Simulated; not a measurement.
Cl₂H₂NSTa (`[NH2][Ta](=[S])([Cl])[Cl]`). Total charge 0; spin multiplicity 1. Ta: def2 effective core potential.

```json
{"atom": "N1", "x (Å)": "0.010", "y (Å)": "-0.624", "z (Å)": "1.074"}
{"atom": "Ta2", "x (Å)": "-0.007", "y (Å)": "0.336", "z (Å)": "-0.613"}
{"atom": "S3", "x (Å)": "-0.165", "y (Å)": "-1.192", "z (Å)": "-2.112"}
{"atom": "Cl4", "x (Å)": "-1.817", "y (Å)": "1.742", "z (Å)": "-0.673"}
{"atom": "Cl5", "x (Å)": "1.945", "y (Å)": "1.517", "z (Å)": "-0.840"}
{"atom": "H6", "x (Å)": "-0.044", "y (Å)": "-1.625", "z (Å)": "1.195"}
{"atom": "H7", "x (Å)": "0.078", "y (Å)": "-0.155", "z (Å)": "1.969"}
```

(1) List the harmonic frequencies (cm⁻¹, unscaled) at PBE0-D4/def2-TZVP. (An estimate is asked.)

(2) Is this a minimum?

(3) Give the ideal-gas thermochemistry at 298.15 K and 1 bar (rigid rotor, harmonic oscillator; point group Cs, symmetry number 1).

(4) Rotational constants (cm⁻¹)?

Results:

(1) The program gave: 107, 126, 133, 157, 195, 363, 393, 411, 537, 546, 617, 713, 1540, 3557, 3666.

(2) Yes, all 15 modes are real.

(3) Zero-point energy 78.1 kJ/mol; H(298) − E = 100.9 kJ/mol; entropy 381.6 J/(mol·K), of which translation 180.0, rotation 122.7, vibration 78.9; G(298) − E = -12.9 kJ/mol.

(4) 0.05113, 0.0468, 0.03555.

Wall-clock times of runs on this molecule (7 atoms): PBE0-D4/def2-TZVP relaxation, 27 s; PBE0-D4/def2-TZVP vibrational analysis, 2.5 min. They ran on 4 threads (processor not recorded). The program was a development build.
